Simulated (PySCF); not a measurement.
Highest occupied level (eV) of eight silicon and germanium compounds: PBE beside CAM-B3LYP, computed with PySCF for isolated molecules in the bases named; differences from unrounded values. The eight are the first of their class met in an unordered collection, after screening for sound electronic states; none was chosen by its value. Each molecule has one DFT geometry for both levels.

| molecule | basis | CAM-B3LYP | PBE | difference |
|---|---|---|---|---|
| Si(Me)(OH)3 (CH6O3Si), SMILES C[Si](O)(O)O | def2-TZVP | -10.07 | -7.00 | 3.07 |
| C2H7ClSi3, SMILES C1=C[Si@@H](Cl)[SiH2][SiH2]1 | def2-TZVP | -8.76 | -6.47 | 2.29 |
| C₂H₆OSi₂, SMILES C1=C[SiH2]O[SiH2]1 | def2-TZVP | -9.36 | (withheld) | (withheld) |
| Ge(F)(Cl)(OH)2 (ClFGeH₂O₂), SMILES [F][Ge]([Cl])([OH])[OH] | def2-TZVP | -11.11 | -8.05 | 3.06 |
| H4O2S2Si, SMILES S[Si](S)(O)O | def2-TZVP | -9.07 | (withheld) | (withheld) |
| Si(Cl)(Me)(OH)2 (CH5ClO2Si), SMILES C[Si](O)(O)Cl | def2-TZVP | -10.38 | -7.42 | 2.96 |
| C2H7FSi3, SMILES F[SiH2]C#C[SiH2][SiH3] | def2-TZVP | -9.32 | -6.98 | 2.34 |
| CH7FOSi2, SMILES C[SiH2]O[SiH2]F | def2-TZVP | -10.05 | (withheld) | (withheld) |

Q: Complete the blanks. (Estimate from the structure and the level; the computed values follow.)

A: 
- H4O2S2Si, SMILES S[Si](S)(O)O, PBE: -6.46
- H4O2S2Si, SMILES S[Si](S)(O)O, difference: 2.61
- C₂H₆OSi₂, SMILES C1=C[SiH2]O[SiH2]1, PBE: -6.90
- C₂H₆OSi₂, SMILES C1=C[SiH2]O[SiH2]1, difference: 2.47
- CH7FOSi2, SMILES C[SiH2]O[SiH2]F, PBE: -7.22
- CH7FOSi2, SMILES C[SiH2]O[SiH2]F, difference: 2.83

PBE lies below CAM-B3LYP in 0 and above it in 8 of the eight; the mean signed difference is 2.70 and the largest 3.07 eV.
